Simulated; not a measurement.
Spin states of [CuH]+, started from a rough parent molecule geometry. Each multiplicity (2, 4) was relaxed separately from this start (or a copy with other small noise):

```xyz
2

Cu     0.3926     0.1050    -0.5800
H     -0.3926    -0.1050     0.5800
```

Charge 1. Energies are electronic, without zero-point terms. Only these multiplicities were tried. The multiplicity alone is fixed; the spatial state is the one that the search reached.

Results with r2SCAN/def2-TZVP (unrestricted):

```csv
state,ΔE (kcal/mol),<S²>,point group,bonding,Hessian
doublet,0.0,0.75,C∞v,same bonds,minimum
quartet,97.1,3.75,C∞v,"complex of Cu + H (closest contact Cu···H 2.8 Å, total charge +1)",minimum
```

- doublet: Bonds (Å): Cu1–H2 1.490.
- quartet: Shortest distance (Å): Cu1···H2 2.83.

quartet: Which piece holds the charge and spin is not read from the run.
